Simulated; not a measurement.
Harmonic frequencies (cm⁻¹) at PBE0-D4/def2-TZVP from the program: 172, 219, 277, 500, 664, 905, 999, 1082, 1153, 1154, 1241, 1321, 1458, 1487, 1500, 1586, 2624, 3036, 3089, 3141, 3616.

Each molecule was computed in one conformer, which needn't be the lowest.

(1) Which molecule is it?
A. `NBCF`
B. `NCBF`
C. `CBN`
D. `CNBF`

Results:

(1) D.

Wall times of runs on species here: PBE0-D4/def2-TZVP vibrational analysis (4 runs), 65 s to 1.8 min each. They ran on 2 threads of AMD EPYC 7R13 or Arm Neoverse V1 (where recorded). Some shared hosts; development build.
